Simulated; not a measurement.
A set of 12 reactions (group exchange), with CCSD(T)/CBS values in kJ/mol:

```json
{"reaction": "`O/C(=C\\F)[SiH2]F` + `NCN[SiH3]` → `F[SiH2]N[SiH3]` + `NC/C(O)=C\\F`", "ΔE": "-116.7"}
{"reaction": "`O[Si](O)(Cl)C[SiH2]Cl` + `C=C[SiH](O)Cl` → `O[SiH](Cl)/C=C\\[Si](O)(O)Cl` + `C[SiH2]Cl`", "ΔE": "7.4"}
{"reaction": "`C[CH2][Sn][F]` + `CC(C)S` → `C[CH](C)[Sn][F]` + `CCS`", "ΔE": "8.9"}
{"reaction": "`CC(N)(O)S` + SiH₄ → `CC(N)([SiH3])S` + H₂O", "ΔE": "-42.7"}
{"reaction": "`[CH3][SnH2][GaH2]` + `C[SiH3]` → `C[SiH2][SnH2][CH3]` + `[GaH3]`", "ΔE": "31.5"}
{"reaction": "`[SiH3][SbH][Cl]` + `CCBr` → `[SiH3]CCBr` + `[Cl][SbH2]`", "ΔE": "45.1"}
{"reaction": "`OC[CH2][SnH3]` + CH₄ → `CCO` + `[CH3][SnH3]`", "ΔE": "1.9"}
{"reaction": "`FB([SiH3])[SeH]` + `[OH][GeH3]` → `[OH][GeH2][SeH]` + `FB[SiH3]`", "ΔE": "13.6"}
{"reaction": "`CS[SiH](O)F` + `NC1(F)CC1` → `CS[SiH](N)O` + `FC1(F)CC1`", "ΔE": "119.9"}
{"reaction": "`BCCBr` + `F[CH2][SnH3]` → `[BH2][SnH2][CH2]F` + `CCBr`", "ΔE": "8.8"}
{"reaction": "`C=C[SiH2]O[SiH](F)F` + `BC` → `CB[SiH](F)F` + `C=C[SiH2]O`", "ΔE": "171.4"}
{"reaction": "`B[SiH2][SiH](C)F` + `SCCS` → `B[SiH2]CS` + `C[SiH](F)CS`", "ΔE": "-25.8"}
```

Isolated molecules relaxed with PBE0-D4/def2-TZVP; ΔE leaves out vibrations. CCSD(T)/CBS adds triple-zeta CCSD(T) − MP2 to the extrapolated MP2 energy (def2 sets, frozen cores). This one scheme is used for every species. Double bonds are as drawn, so ΔE can hold a change between cis and trans. DFT in def2-TZVPP. B3LYP here is the variant with VWN-RPA as its local correlation; programs differ in this. Elements past krypton have def2 core potentials. For Br, Ga, Ge, Sb, Se, Sn outer-core shells are correlated without core-valence functions, which leaves a few kJ/mol of doubt a bond. Scalar relativity is left out up to krypton. One conformer a species, not always the lowest.

(1) Give the mean, mean absolute and largest difference (level minus CCSD(T)/CBS, kJ/mol) for: r2SCAN-D4, B3LYP-D4, B2PLYP, PBE, PBE0, HF/def2-TZVPP, MP2/def2-TZVPP, SCS-MP2/def2-TZVPP, CCSD/def2-TZVPP, CCSD(T)/def2-TZVPP, MP2/def2-QZVPP, SCS-MP2/def2-QZVPP, HF/CBS(def2), CCSD/CBS(def2). (Estimate.)

The largest T1 diagnostic in the set is 0.015, for `C[CH2][Sn][F]` (customary mark 0.02).

CCSD(T)/CBS is a level of theory with its own doubt, and the functionals carry their triple-zeta basis error, so these figures describe this set and don't rank the functionals.

Results:

(1) The calculation gave: 
```csv
level,mean,mean absolute,largest
r2SCAN-D4,0.6,3.9,10.2
B3LYP-D4,0.2,3.2,-7.6
B2PLYP,0.6,2.7,11.7
PBE,-0.4,7.6,-29.2
PBE0,-0.3,5.2,-17.9
HF/def2-TZVPP,2.6,9.8,30.8
MP2/def2-TZVPP,-0.2,2.6,5.8
SCS-MP2/def2-TZVPP,0.2,2.8,6.8
CCSD/def2-TZVPP,0.0,2.6,9.8
CCSD(T)/def2-TZVPP,-0.2,2.0,7.3
MP2/def2-QZVPP,0.0,2.8,-7.3
SCS-MP2/def2-QZVPP,0.3,2.2,7.8
HF/CBS(def2),2.8,10.0,29.5
CCSD/CBS(def2),0.2,1.4,2.8
```

Wall times of runs on species here (3 to 15 atoms): PBE0-D4/def2-TZVPP single point (47 runs), 0.2 to 9.5 s each on 2 to 4 threads, plus one NVIDIA H100 GPU for 4 of the runs; r2SCAN-D4/def2-TZVPP single point (47 runs), 0.45 to 11 s each on 2 to 4 threads, plus one NVIDIA H100 GPU for 4 of the runs; PBE0-D4/def2-TZVP relaxation (47 runs), 0.8 s to 3.3 min each on 2 to 4 threads, plus one NVIDIA H100 GPU for 6 of the runs; CCSD(T)/def2-TZVPP single point (47 runs), 0.3 s to 13 min each on 2 to 4 threads, plus one NVIDIA H100 GPU for 6 of the runs. They ran on various AMD EPYC, Arm Neoverse and Intel Xeon processors (where recorded). Some hosts and some GPUs were shared, and the program was a development build.
